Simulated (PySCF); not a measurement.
Mean harmonic wavenumber (cm⁻¹) of eight halogen compounds: PBE-D3(BJ) beside PBE0-D3(BJ), computed with PySCF for isolated molecules in the bases named; differences from unrounded values. The eight are the first of their class met in an unordered collection, after screening for sound electronic states; none was chosen by its value. Each level has its own optimised geometry.

```tsv
molecule	basis	PBE0-D3(BJ)	PBE-D3(BJ)	difference
2-chloroprop-1-ene (C3H5Cl), SMILES C=C(C)Cl	def2-SVP	1484	1434	-50
C₅H₇F, SMILES C=C(F)/C=C/C	def2-SVP	1410	1362	-48
C4H4F2, SMILES F[C@@H]1C=C[C@H]1F	def2-SVP	1324	1270	-53
C5H4F2O, SMILES C1(OC=C([C@H]1F)F)=C	def2-SVP	1210	1160	-50
C5H6F2, SMILES FC([C@H]1C=CC1)F	def2-SVP	1345	1294	-51
1,1-difluorobuta-1,2-diene (C4H4F2), SMILES CC=C=C(F)F	def2-SVP	1280	1232	-49
C6H5F, SMILES C#CC(=C)/C=C\F	def2-SVP	1289	1241	-47
C₅H₃Cl, SMILES C#CC=C=CCl	def2-SVP	1195	1148	-47
```

PBE-D3(BJ) lies below PBE0-D3(BJ) in 8 and above it in 0 of the eight; the mean signed difference is -49 and the largest -53 cm⁻¹.
